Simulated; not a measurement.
Successive ionisation energies (eV) of one element, from differences of total energies of ions in their ground configurations, starting at charge 44: 2214.1, 2293.2, 2373.5, 2454.7, 2561.4, 2645.6, 2730.8, 2817.1, 2904.3, 2992.5, 3405.4, 3486.2, 3567.6, 3649.6, 3732.1, 3815.1, 3992.1, 4078.5, 4165.3, 4252.7, 4594.4, 4677.8. Method: Dirac Kohn-Sham, PBE, spin-unpolarised, spherical densities, finite nucleus; open shells fill j = l - 1/2 first; Fermi nuclear charge, rms radius 5.89 fm (estimated from 0.836 A^(1/3) + 0.57 fm); computed with a radial shooting solver on a logarithmic mesh with Libxc functionals. Which element is it?

Answer. Fermium (Z = 100). The first species listed is Fm44+ in [Kr] 4d10 4f10, the last Fm65+ in [Ar] 3d10 4s2 4p5.

Time and hardware: 23 timed runs behind this needed 0.08 to 0.13 s of wall time each (median 0.11 s), on one thread (processor not recorded).
